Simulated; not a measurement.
Total energies of C$_{2}$H$_{6}$AlFO (`C[O][Al]([CH3])[F]`).

```xyz
11

C    -0.446    0.753    2.084
O    -0.014    0.602    0.763
Al   -0.111   -0.584   -0.420
C     0.672   -0.332   -2.166
F    -0.902   -1.988   -0.047
H     0.412    0.921    2.743
H    -1.107    1.623    2.165
H    -0.991   -0.125    2.450
H     1.433   -1.092   -2.365
H    -0.084   -0.429   -2.950
H     1.138    0.651   -2.257
```

Total charge 0; spin multiplicity 1. The geometry is a stationary point of PBE0-D4/def2-TZVP. It is one conformer, not always the lowest. Basis def2-TZVPP, the Gaussian-basis code of the program.

RPA on PBE orbitals: Hartree–Fock energy of these orbitals -495.64861 Eh, correlation -1.46562 Eh (frozen core).

```
             functional  energy without D4 (Eh)  D4 term (kJ/mol)
            LDA (SPW92)              -494.58279                 –
                    PBE              -497.14197             -16.7
                 revPBE              -497.42787             -51.7
                   BLYP              -497.51212             -36.5
                 r2SCAN              -497.41751              -4.2
                 B97M-V              -497.45512                 –
                   PBE0              -497.17930             -14.1
                r2SCAN0              -497.38143              -4.9
HSE06 (plane-wave form)              -497.16072             -13.1
                LC-ωPBE              -497.34369                 –
                ωB97X-V              -497.44870                 –
                ωB97M-V              -497.46247                 –
                 B2PLYP              -497.28297                 –
               PBE-QIDH              -497.06305                 –
```

Give the same for B3LYP, r2SCANh, BHLYP, CAM-B3LYP. (Estimate.)

The calculation gave: 
| functional | energy without D4 (Eh) | D4 term (kJ/mol) |
| --- | --- | --- |
| B3LYP | -497.60454 | -26.7 |
| r2SCANh | -497.40263 | -4.5 |
| BHLYP | -497.45363 | -20.3 |
| CAM-B3LYP | -497.49032 | -14.3 |

B3LYP takes the VWN-RPA correlation (the form of Gaussian; ORCA's B3LYP/G). HSE06 is the plane-wave form, built on full-range PBE exchange. The double hybrids freeze the cores in their second-order part.

LC-ωPBE has ω = 0.4 bohr⁻¹.

Wall times of runs on this molecule (11 atoms): LC-wPBE/def2-TZVPP single point, 1.8 s; PBE0-D4/def2-TZVPP single point, 1.9 s; wB97X-V/def2-TZVPP single point, 5.5 s; wB97M-V/def2-TZVPP single point, 8 s; PBE0-D4/def2-TZVP relaxation, 46 s; PBE0-D4/def2-TZVP vibrational analysis, 1.7 min. They ran on 4 threads of Arm Neoverse V2. The hosts were shared with other jobs. The program was a development build.
